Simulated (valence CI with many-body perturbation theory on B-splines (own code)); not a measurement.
## E1 line list for Pa⁸⁶⁺

Calculated by valence CI with perturbative core correlation (CI+MBPT): three valence electrons over a frozen Dirac-Fock core [He], a basis of 11 s, 11 p, 10 d, 8 f, 5 g, 2 h functions for each j, with the one-electron correlation potential Σ1 (screened to all orders), the two-electron term Σ2, the three-electron term Σ3, Breit, model QED; selected single and double excitations, second order for the rest, scaled by the run's own slope (own B-spline code, finite nucleus).

The last digits are not significant, and no measured levels were compared; by estimate large intervals hold to a few tenths of a per cent, small ones and those within an open d or f shell to about a per cent.

Lines 51 to 100 of 554 in falling wavelength, among levels below 220460 × 10³ cm⁻¹, chosen from the strongest by gf and those to the six lowest levels. Wavelengths and rates use the calculated energies. Electric multipoles are in the length gauge with retardation, E1 and E2 with the static RPA response of the core. Weak lines are less certain than strong ones. Lines between different terms over intervals too small for the method are left out, as are lines whose strength nearly cancels. The highest levels of a list are the least certain.

Levels are named by their leading jj configuration (3d3/2^4 stands for four electrons in 3d with j = 3/2), which in mixed levels can hold well under half, so a name can repeat and another be missing. Letters in brackets count levels of one name in rising energy.

| λ vac (nm) | Upper | Lower | A (s⁻¹) | log gf | Branch % |
| --- | --- | --- | --- | --- | --- |
| 3.582 | (2p1/2 2p3/2 3d5/2) J=7/2 [b] | (2p1/2 2p3/2 3p3/2) J=5/2 [b] | 1.61e+11 | -0.61 | 0.0 |
| 3.553 | (2p1/2 2p3/2 3d5/2) J=7/2 [a] | (2p1/2 2p3/2 3p3/2) J=5/2 [a] | 2.15e+11 | -0.49 | 0.1 |
| 3.544 | (2s 2p3/2 3d5/2) J=9/2 | (2s 2p3/2 3p3/2) J=7/2 | 2.27e+11 | -0.37 | 16.9 |
| 3.536 | (2p1/2 2p3/2 3d5/2) J=9/2 | (2p1/2 2p3/2 3p3/2) J=7/2 | 2.02e+11 | -0.42 | 0.2 |
| 3.530 | (2s 2p1/2 3d5/2) J=5/2 [a] | (2s 2p1/2 3p3/2) J=3/2 [a] | 2.27e+11 | -0.59 | 0.0 |
| 3.523 | (2s 2p1/2 3d5/2) J=7/2 | (2s 2p1/2 3p3/2) J=5/2 | 1.98e+11 | -0.53 | 0.0 |
| 3.512 | (2s 2p3/2 3d5/2) J=5/2 [b] | (2s 2p3/2 3p3/2) J=3/2 [b] | 2.13e+11 | -0.63 | 0.0 |
| 3.477 | (2s 2p1/2 3d5/2) J=5/2 [b] | (2s 2p1/2 3p3/2) J=3/2 [b] | 2.05e+11 | -0.65 | 0.0 |
| 3.467 | (2s 2p3/2 3d5/2) J=7/2 [b] | (2s 2p3/2 3p3/2) J=5/2 [b] | 2.59e+11 | -0.43 | 0.0 |
| 3.457 | (2s^2 3d5/2) J=5/2 | (2s^2 3p3/2) J=3/2 | 2.63e+11 | -0.55 | 0.0 |
| 3.054 | (2p1/2^2 2p3/2) J=3/2 | (2s 2p1/2 2p3/2) J=3/2 [b] | 2.98e+10 | -1.78 | 0.0 |
| 2.507 | (2s 2p1/2 4d3/2) J=3/2 [b] | (2s 2p1/2 4p1/2) J=1/2 [b] | 1.25e+12 | -0.33 | 0.1 |
| 2.489 | (2s 2p1/2 4d3/2) J=1/2 | (2s 2p1/2 4p1/2) J=1/2 [b] | 2.02e+12 | -0.43 | 0.1 |
| 2.462 | (2s^2 4d3/2) J=3/2 | (2s^2 4p1/2) J=1/2 | 2.36e+12 | -0.07 | 0.1 |
| 2.456 | (2s 2p1/2 4d3/2) J=3/2 [a] | (2s 2p1/2 4p1/2) J=1/2 [a] | 2.34e+12 | -0.07 | 0.2 |
| 2.453 | (2p1/2^2 4d3/2) J=3/2 | (2p1/2^2 4p1/2) J=1/2 | 2.31e+12 | -0.08 | 0.4 |
| 2.453 | (2s 2p1/2 4d3/2) J=5/2 | (2s 2p1/2 4p1/2) J=3/2 | 2.35e+12 | 0.10 | 0.4 |
| 2.436 | (2p1/2^2 2p3/2) J=3/2 | (2s 2p1/2 2p3/2) J=5/2 | 1.24e+11 | -1.35 | 0.2 |
| 2.421 | (2s 2p1/2 4d3/2) J=3/2 [b] | (2s 2p1/2 4p1/2) J=3/2 | 1.11e+12 | -0.41 | 0.1 |
| 2.407 | (2s 2p1/2 4p3/2) J=3/2 [b] | (2s 2p1/2 4s) J=1/2 [b] | 1.64e+12 | -0.24 | 0.3 |
| 2.394 | (2s 2p1/2 4p3/2) J=1/2 | (2s 2p1/2 4s) J=1/2 [b] | 2.66e+12 | -0.34 | 0.3 |
| 2.367 | (2s 2p1/2 4p3/2) J=3/2 [a] | (2s 2p1/2 4s) J=1/2 [a] | 3.04e+12 | 0.01 | 0.9 |
| 2.363 | (2p1/2^2 4p3/2) J=3/2 | (2p1/2^2 4s) J=1/2 | 2.93e+12 | -0.01 | 0.5 |
| 2.363 | (2s^2 4p3/2) J=3/2 | (2s^2 4s) J=1/2 | 3.12e+12 | 0.02 | 2.1 |
| 2.355 | (2s 2p1/2 4p3/2) J=5/2 | (2s 2p1/2 4s) J=3/2 | 3.09e+12 | 0.19 | 2.1 |
| 2.349 | (2s 2p1/2 4p3/2) J=3/2 [b] | (2s 2p1/2 4s) J=3/2 | 1.42e+12 | -0.33 | 0.3 |
| 1.057 | (2p1/2 2p3/2 3d3/2) J=5/2 [b] | (2p1/2 2p3/2 3p1/2) J=3/2 [b] | 4.29e+12 | -0.37 | 0.1 |
| 1.054 | (2s 2p1/2 3d3/2) J=3/2 [b] | (2s 2p1/2 3p1/2) J=1/2 [b] | 4.05e+12 | -0.57 | 0.1 |
| 1.052 | (2p1/2 2p3/2 3d3/2) J=3/2 [b] | (2p1/2 2p3/2 3p1/2) J=3/2 [b] | 4.47e+12 | -0.53 | 0.1 |
| 1.050 | (2s 2p1/2 3d3/2) J=1/2 | (2s 2p1/2 3p1/2) J=1/2 [b] | 5.77e+12 | -0.72 | 0.1 |
| 1.027 | (2s 2p3/2 3d3/2) J=5/2 [a] | (2s 2p3/2 3p1/2) J=3/2 [a] | 3.51e+12 | -0.48 | 0.1 |
| 1.026 | (2s 2p3/2 3d3/2) J=5/2 [a] | (2s 2p3/2 3p1/2) J=5/2 | 4.03e+12 | -0.42 | 0.1 |
| 1.024 | (2s 2p3/2 3d3/2) J=3/2 [b] | (2s 2p3/2 3p1/2) J=3/2 [b] | 3.19e+12 | -0.70 | 0.1 |
| 1.024 | (2s 2p3/2 3d3/2) J=3/2 [b] | (2s 2p3/2 3p1/2) J=1/2 | 4.10e+12 | -0.59 | 0.1 |
| 1.021 | (2s 2p3/2 3d3/2) J=5/2 [b] | (2s 2p3/2 3p1/2) J=3/2 [b] | 7.66e+12 | -0.14 | 0.2 |
| 1.020 | (2s 2p3/2 3d3/2) J=3/2 [a] | (2s 2p3/2 3p1/2) J=3/2 [a] | 6.14e+12 | -0.42 | 0.1 |
| 1.019 | (2s^2 3d3/2) J=3/2 | (2s^2 3p1/2) J=1/2 | 7.45e+12 | -0.33 | 0.2 |
| 1.018 | (2s 2p3/2 3d3/2) J=7/2 | (2s 2p3/2 3p1/2) J=5/2 | 7.58e+12 | -0.03 | 0.2 |
| 1.018 | (2p1/2^2 3d3/2) J=3/2 | (2p1/2^2 3p1/2) J=1/2 | 7.70e+12 | -0.32 | 1.1 |
| 1.016 | (2p1/2 2p3/2 3d3/2) J=5/2 [a] | (2p1/2 2p3/2 3p1/2) J=3/2 [a] | 6.04e+12 | -0.25 | 1.0 |
| 1.015 | (2p1/2 2p3/2 3d3/2) J=3/2 [a] | (2p1/2 2p3/2 3p1/2) J=3/2 [a] | 2.99e+12 | -0.73 | 0.2 |
| 1.014 | (2s 2p1/2 3d3/2) J=3/2 [a] | (2s 2p1/2 3p1/2) J=1/2 [a] | 7.39e+12 | -0.34 | 0.6 |
| 1.014 | (2p3/2^2 3p3/2) J=5/2 | (2p3/2^2 3s) J=3/2 | 5.39e+12 | -0.30 | 0.5 |
| 1.013 | (2p3/2^2 3p3/2) J=1/2 | (2p3/2^2 3s) J=3/2 | 1.14e+13 | -0.45 | 1.0 |
| 1.013 | (2s 2p3/2 3d3/2) J=1/2 [a] | (2s 2p3/2 3p1/2) J=3/2 [a] | 8.03e+12 | -0.61 | 0.2 |
| 1.012 | (2p1/2 2p3/2 3d3/2) J=7/2 | (2p1/2 2p3/2 3p1/2) J=5/2 | 7.81e+12 | -0.02 | 3.0 |
| 1.011 | (2s 2p1/2 3d3/2) J=5/2 | (2s 2p1/2 3p1/2) J=3/2 | 7.69e+12 | -0.15 | 1.1 |
| 1.011 | (2p1/2 2p3/2 3d3/2) J=3/2 [a] | (2p1/2 2p3/2 3p1/2) J=1/2 | 4.34e+12 | -0.58 | 0.3 |
| 1.010 | (2p1/2 2p3/2 3p3/2) J=1/2 [a] | (2p1/2 2p3/2 3s) J=1/2 | 6.56e+12 | -0.70 | 0.5 |
| 1.009 | (2s 2p3/2 3d3/2) J=1/2 [b] | (2s 2p3/2 3p1/2) J=1/2 | 6.82e+12 | -0.68 | 0.1 |

How does gf follow from A for the line at 1.052 nm?

gf = 1.4992 × (2J+1)_upper × A / σ², with σ = 9509185 cm⁻¹ and 2J+1 = 4: gf = 0.296.

Timing: the run behind this took 60 s on one thread of AMD EPYC 7R43 (Zen 3). The host was shared, so the time is rough.
